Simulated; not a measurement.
A set of 12 reactions (ligand exchange), with CCSD(T)/CBS values in kJ/mol:

```tsv
reaction	ΔE
`[CH3][AlH][SiH2]F` + `[SiH3]S` → `[CH3][AlH][SiH2]S[SiH3]` + H–F	30.4
`C[NH][GeH2][SiH3]` + HCl → `C[NH][GeH2][Cl]` + SiH₄	-79.0
`S=C[SiH2][SnH3]` + NH₃ → `N[SiH2]C=S` + `[SnH4]`	-16.2
`CB[SiH2]CC` + CH₃SH → `CB[SiH2]SC` + `CC`	-73.7
`BOC(F)Cl` + `CCCO` → `BOCCC` + `OC(F)Cl`	-26.8
`C[CH](Cl)[GeH2][F]` + `[CH3][Zn][TeH]` → `[CH3][Zn][Te][GeH2][F]` + `CCCl`	-100.0
`NBC[SiH2]Cl` + `N=CO` → `NB/N=C/O` + `C[SiH2]Cl`	-53.8
`C[Si]N(C)C` + HCl → `CN(C)[Si]Cl` + CH₄	-151.4
`CO[Si](N)(F)Cl` + HBr → `N[Si](F)(Cl)Br` + CH₃OH	25.6
`[AlH2][NH][SiH2]Cl` + `NBO` → `NBO[SiH2]Cl` + `[NH2][AlH2]`	-33.9
`[NH2][AlH][AlH2]` + `BS` → `B[S][AlH][NH2]` + `[AlH3]`	-98.7
`[CH3][Ge]([CH3])([F])[Cl]` + H₂Se → `[CH3][Ge]([CH3])([Cl])[SeH]` + H–F	4.4
```

Calculated with an electronic-structure code (gas phase, PBE0-D4/def2-TZVP geometries, no zero-point term in ΔE). CCSD(T)/CBS adds triple-zeta CCSD(T) − MP2 to the extrapolated MP2 energy (def2 sets, frozen cores). This one scheme is used for every species. Functionals use def2-TZVPP. Elements past krypton have def2 core potentials. For Br, Ge, Se, Sn, Te outer-core shells are correlated without core-valence functions, which leaves a few kJ/mol of doubt a bond. Scalar relativity is left out up to krypton. One conformer a species, not always the lowest. Close contacts that the SMILES don't draw, and that count in the energies: H···Al 1.98 Å in `[CH3][AlH][SiH2]S[SiH3]`.

(1) Give the mean, mean absolute and largest difference (level minus CCSD(T)/CBS, kJ/mol) for: PBE-D4, ωB97M-V, B2PLYP, r2SCAN, PBE0, HF/def2-TZVPP, MP2/def2-TZVPP, SCS-MP2/def2-TZVPP, CCSD/def2-TZVPP, CCSD(T)/def2-TZVPP, HF/def2-QZVPP, SCS-MP2/def2-QZVPP, HF/CBS(def2), MP2/CBS(def2). (An estimate is asked.)

The largest T1 diagnostic in the set is 0.015, for `S=C[SiH2][SnH3]` (customary mark 0.02).

CCSD(T)/CBS is a level of theory with its own doubt, and the functionals carry their triple-zeta basis error, so these figures describe this set and don't rank the functionals.

Results:

(1) The calculation gave: 
| level | mean | mean absolute | largest |
| --- | --- | --- | --- |
| PBE-D4 | 0.5 | 6.3 | 15.8 |
| ωB97M-V | -1.4 | 4.5 | -11.2 |
| B2PLYP | 0.1 | 6.5 | 21.8 |
| r2SCAN | -1.3 | 4.3 | 13.2 |
| PBE0 | 0.2 | 4.3 | 13.4 |
| HF/def2-TZVPP | 0.1 | 16.7 | 58.3 |
| MP2/def2-TZVPP | -3.2 | 3.5 | -10.7 |
| SCS-MP2/def2-TZVPP | -0.7 | 4.7 | 11.5 |
| CCSD/def2-TZVPP | 2.8 | 5.1 | 13.5 |
| CCSD(T)/def2-TZVPP | 1.9 | 3.1 | 6.5 |
| HF/def2-QZVPP | 0.5 | 17.4 | 61.0 |
| SCS-MP2/def2-QZVPP | -1.6 | 4.4 | -10.9 |
| HF/CBS(def2) | 0.6 | 17.5 | 61.3 |
| MP2/CBS(def2) | -5.1 | 5.5 | -14.7 |

Wall-clock times of runs on species here (2 to 16 atoms): PBE-D4/def2-TZVPP single point (46 runs), 0.2 to 14 s each on 2 to 4 threads, plus one NVIDIA H100 GPU for one of the runs; CCSD(T)/def2-QZVPP single point (16 runs), 0.75 s to 9.2 min each on 2 to 4 threads, plus one NVIDIA H100 GPU for 2 of the runs; PBE0-D4/def2-TZVP relaxation (46 runs), 0.65 to 70 s each on 2 to 4 threads, plus one NVIDIA H100 GPU for 4 of the runs; PBE0-D4/def2-TZVP vibrational analysis (38 runs), 1.2 s to 4.3 min each on 2 to 4 threads, plus one NVIDIA H100 GPU for one of the runs. They ran on various AMD EPYC, Arm Neoverse and Intel Xeon processors (where recorded). Some hosts and some GPUs were shared, so the times are rough. The program was a development build.
